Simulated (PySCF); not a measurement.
C8H10OSe.
Atom-mapped SMILES: `[CH3:1][O:2][c:3]1[cH:4][cH:5][c:6]([Se:7][CH3:8])[cH:9][cH:10]1` (hydrogens: H11, H12, H13 on C1; H14 on C4; H15 on C5; H16, H17, H18 on C8; H19 on C9; H20 on C10)

Cartesian coordinates in Å at the PBE0-D3(BJ)/def2-SVP level; atoms count from 1:
```xyz
20
C8H10OSe angstrom
C     -3.178    0.064   -0.330
O     -2.048   -0.282   -1.077
C     -0.827   -0.024   -0.562
C      0.272   -0.389   -1.348
C      1.569   -0.165   -0.905
C      1.803    0.431    0.340
Se     3.536    0.789    1.047
C      4.637    0.074   -0.372
C      0.704    0.794    1.122
C     -0.601    0.573    0.684
H     -3.227    1.150   -0.134
H     -4.052   -0.228   -0.926
H     -3.213   -0.471    0.637
H      0.083   -0.854   -2.318
H      2.399   -0.463   -1.547
H      4.459   -1.002   -0.507
H      4.471    0.613   -1.314
H      5.676    0.227   -0.051
H      0.858    1.260    2.099
H     -1.431    0.870    1.324
```

Level: PBE0/pcSseg-1 in PySCF, non-relativistic, on one gas-phase PBE0-D3(BJ)/def2-SVP geometry that isn't relaxed in the solvent. The solvent is an IEF-PCM continuum (cavity from Bondi-type radii × 1.2). The model holds no explicit solvent molecules, cavitation or dispersion. Spin–orbit coupling is left out although an atom past zinc is present.

Gas phase at PBE0/pcSseg-1: HOMO -5.57 eV, LUMO -0.33 eV, dipole 0.89 D.

What does the continuum do to the energy, the frontier levels and the dipole at PBE0/pcSseg-1 in chloroform and acetonitrile?

```json
{"solvent": "chloroform", "ε": "4.711", "E(solvent) − E(gas) (kcal/mol)": "-4.66", "polarisation term (kcal/mol)": "-5.14", "distortion of the solute (kcal/mol)": "0.48", "HOMO (eV)": "-5.67", "LUMO (eV)": "-0.39", "dipole (D)": "1.02"}
{"solvent": "acetonitrile", "ε": "35.69", "E(solvent) − E(gas) (kcal/mol)": "-6.59", "polarisation term (kcal/mol)": "-7.57", "distortion of the solute (kcal/mol)": "0.98", "HOMO (eV)": "-5.74", "LUMO (eV)": "-0.44", "dipole (D)": "1.04"}
```

The first energy column is the sum of the next two and covers electrostatics alone. From chloroform to acetonitrile the lowering changes by a factor 1.42, Onsager's factor (ε − 1)/(2ε + 1) by 1.35 and ε itself by 7.6.

Give the dipole vector in the frame of the coordinates (D, pointing from negative to positive charge), gas and acetonitrile.

Gas (-0.84, -0.16, -0.24), solvent (-0.96, -0.23, -0.36). Its length changes by +17 % and its direction by 5°.

Which Mulliken charges (PBE0/pcSseg-1) respond most in acetonitrile (means over atoms taken as equivalent)?

```
      atoms                     environment  gas (e)  solvent (e)  change
        Se7          selenium bonded to 2 C   +0.023       -0.022  -0.045
         C6     substituted aromatic carbon   -0.299       -0.330  -0.031
    H15/H19               aromatic hydrogen   +0.088       +0.108  +0.020
    H14/H20               aromatic hydrogen   +0.103       +0.120  +0.017
         O2               aryl ether oxygen   -0.481       -0.498  -0.017
         C3  aromatic carbon bearing oxygen   +0.233       +0.218  -0.015
H16/H17/H18                 methyl hydrogen   +0.159       +0.172  +0.013
H11/H12/H13                 methyl hydrogen   +0.120       +0.132  +0.012
```

The run took 50 s on one thread of an x86-64 server (shared host). This is the whole shielding run at PBE0/pcSseg-1 in acetonitrile, SCF included.
